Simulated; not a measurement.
Removal energies from the dubnium ion Db2+, [Rn] 5f14 6d(3/2: 1, 5/2: 0) 7s2, by Delta-SCF beside the eigenvalue of the level emptied. Calculated with a radial shooting solver on a logarithmic mesh with Libxc functionals: Dirac Kohn-Sham, BLYP, spin-unpolarised, spherical densities, finite nucleus; Fermi nuclear charge, rms radius of each element as measured or else 0.836 A^(1/3) + 0.57 fm. Sub-shells are occupied by j as written (lower j first in brackets).

| removed from | final configuration | Delta-SCF (eV) | -eigenvalue (eV) |
|---|---|---|---|
| 7s1/2 | [Rn] 5f14 6d(3/2: 1, 5/2: 0) 7s1 | 25.312 | 21.326 |
| 6d3/2 | [Rn] 5f14 7s2 | 25.709 | 20.528 |
| 5f7/2 | [Rn] 5f(5/2: 6, 7/2: 7) 6d(3/2: 1, 5/2: 0) 7s2 | 49.148 | 40.409 |
| 5f5/2 | [Rn] 5f(5/2: 5, 7/2: 8) 6d(3/2: 1, 5/2: 0) 7s2 | 52.626 | 43.752 |

Time and hardware: 5 timed runs behind this needed 0.26 to 0.29 s of wall time each (median 0.28 s), on one thread (processor not recorded).
